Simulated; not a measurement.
Calculated with an electronic-structure code (gas phase, PBE0-D4/def2-TZVP geometries, no zero-point term in ΔE). CCSD(T)/CBS is the MP2 limit (def2-TZVPP, def2-QZVPP) plus CCSD(T) − MP2 in def2-TZVPP, frozen cores. This one scheme is used for every species. DFT in def2-TZVPP. HSE06 is defined as in plane-wave codes. def2 core potentials past Kr. For Mo outer-core shells are correlated without core-valence functions, which leaves a few kJ/mol of doubt a bond. Each species was taken in one conformer, which may not be the lowest.

`C[O][Mo](=[O])(=[O])[OH]` + CH₃OH → `C[O][Mo](=[O])(=[O])[O]C` + H₂O  (ligand exchange at a Mo–O bond)

Q: Is it downhill or uphill in electronic energy at CCSD(T)/CBS, and by how much? (An estimate is asked.)

A: Computed: Downhill: ΔE = -14.9 kJ/mol.

Q: What do these levels give: r2SCAN-D4, r2SCAN0-D4, HSE06-D4, CAM-B3LYP-D4, ωB97X-V, B2PLYP, revPBE, BLYP, r2SCAN, r2SCAN0, HF/def2-TZVPP, MP2/def2-TZVPP? (An estimate is asked.)

A: Computed: r2SCAN-D4 -11.2, r2SCAN0-D4 -10.3, HSE06-D4 -10.8, CAM-B3LYP-D4 -10.8, ωB97X-V -8.6, B2PLYP -11.3, revPBE -6.7, BLYP -7.8, r2SCAN -10.0, r2SCAN0 -8.9, HF/def2-TZVPP -4.7, MP2/def2-TZVPP -16.7 kJ/mol.

Largest T1 diagnostic among the species: 0.024, so the coupled-cluster value is less sure than usual.

The D4 term adds −5.5 kJ/mol with B3LYP and −3.3 kJ/mol with PBE0; it sums over pairs of atoms, weighted by their polarisabilities, and B3LYP, whose exchange is more repulsive, gets the larger term. In def2-TZVPP, CCSD(T) changes the Hartree–Fock value by −9.2 kJ/mol (the triples alone add −2.6 kJ/mol) and MP2 changes it by −12.1 kJ/mol.

B3LYP here is the variant with VWN-RPA as its local correlation; programs differ in this.

Wall times of runs on species here (3 to 13 atoms): PBE0-D4/def2-TZVPP single point (4 runs), 0.2 to 9.5 s each on 2 to 4 threads, plus one NVIDIA H100 GPU for one of the runs; PBE0-D4/def2-TZVP vibrational analysis (4 runs), 0.8 s to 2.5 min each on 2 to 4 threads, plus one NVIDIA H100 GPU for one of the runs. They ran on AMD EPYC 7R13 or Arm Neoverse V2 (where recorded). Some hosts and some GPUs were shared with other jobs. The program was a development build.
